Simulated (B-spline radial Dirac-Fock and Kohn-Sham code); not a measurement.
# Auger parameter of francium: the M5 level and its strongest M5-NN line

Calculated with a B-spline atomic structure program, using ΔSCF Dirac-Fock with Breit, self-energy and vacuum polarisation, finite nucleus, configuration average. The modified Auger parameter α′ is the binding energy plus the kinetic energy of the Auger electron; it does not depend on the energy zero. For free ions it tends to fall with charge, since less charge screens the final holes.

```
           species           configuration  binding 3d5/2 (eV)  Auger line  kinetic (eV)  α′ (eV)
                Fr                [Rn] 7s1              3003.2    N5N5 J=4        1814.9   4818.2
                Fr                [Rn] 7p1              3004.5    N5N5 J=4        1813.7   4818.3
               Fr⁺  [Xe] 4f14 5d10 6s2 6p6              3009.0    N5N5 J=4        1808.0   4817.0
Fr⁺ (Watson 1.6 Å)  [Xe] 4f14 5d10 6s2 6p6              3000.7    N5N5 J=4        1816.6   4817.3
Fr⁺ (Watson 1.8 Å)  [Xe] 4f14 5d10 6s2 6p6              3001.3    N5N5 J=4        1815.8   4817.1
              Fr²⁺  [Xe] 4f14 5d10 6s2 6p5              3020.7    N5N5 J=4        1795.3   4816.0
              Fr³⁺  [Xe] 4f14 5d10 6s2 6p4              3033.2    N5N5 J=4        1781.9   4815.1
              Fr⁴⁺  [Xe] 4f14 5d10 6s2 6p3              3046.4    N5N5 J=4        1767.9   4814.4
              Fr⁵⁺  [Xe] 4f14 5d10 6s2 6p2              3060.5    N5N5 J=4        1753.2   4813.7
              Fr⁶⁺  [Xe] 4f14 5d10 6s2 6p1              3075.2    N5N5 J=4        1738.0   4813.2
              Fr⁷⁺      [Xe] 4f14 5d10 6s2              3090.5    N5N5 J=4        1722.2   4812.7
```

Cost: 6 of the runs behind this needed 44 s to 1.7 min of wall time each (median 66 s), on one thread of various Arm Neoverse and Intel Xeon processors. The hosts were shared, so the times are rough.
